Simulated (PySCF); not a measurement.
Isomers of CH7B3. Isolated molecules, 0 K electronic values unless said otherwise. One relaxed conformer stands for each flexible species; it need not be the lowest. Strings in code marks are SMILES.

Calculation: PBE-D3(BJ)/def2-TZVP // B3LYP-D3(BJ)/def2-TZVP (PySCF). All candidates: neutral, multiplicity 1. Excitations are Tamm–Dancoff values on a coarser integration grid. The basis has no diffuse functions, so Rydberg states are missing or too high.

```json
{
 "S1 excitation (TDA)": "5.21 eV",
 "HOMO–LUMO gap": "5.14 eV",
 "HOMO": "-7.96 eV"
}
```

Which member has these values?
A) `BBCB`
B) `BBBC`
C) `BB(B)C`
D) `BC(B)B`

D, `BC(B)B`. The others give `BB(B)C`: 3.82 eV, 3.30 eV, -6.35 eV; `BBCB`: 4.30 eV, 3.96 eV, -6.85 eV; `BBBC`: 4.53 eV, 4.06 eV, -6.60 eV
